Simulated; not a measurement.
Values are calculated unless marked as measured or tabulated.
Correlation energies from several functionals, in hartree. Species: Eu+ [Xe] 4f7 6s1; P4+ [Ne] 3s1. Code: a radial shooting solver on a logarithmic mesh with Libxc functionals. Model: non-relativistic Kohn-Sham, exchange-only B88, spin-polarised, spherical densities, point nucleus. Every spin shell is full or empty, so the densities are truly spherical. Functionals are evaluated on that one density, not self-consistently.

| functional | Eu+ | P4+ |
|---|---|---|
| PW92 | -6.1333 | -0.93624 |
| VWN5 | -6.1597 | -0.94105 |
| Wigner | -3.2307 | -0.55031 |
| PBE | -3.4974 | -0.40674 |
| LYP | -3.2175 | -0.46516 |
| P86 | -3.9516 | -0.46361 |
| OP (B88) | -3.1333 | -0.45194 |
| revTPSS | -3.5328 | -0.41738 |
| B95 | -4.3180 | -0.49658 |
| Tao-Mo | -3.4016 | -0.36909 |

Of two timed runs behind this, the shorter took 0.1 s of wall time and the longer 0.24 s, on one thread (processor not recorded).
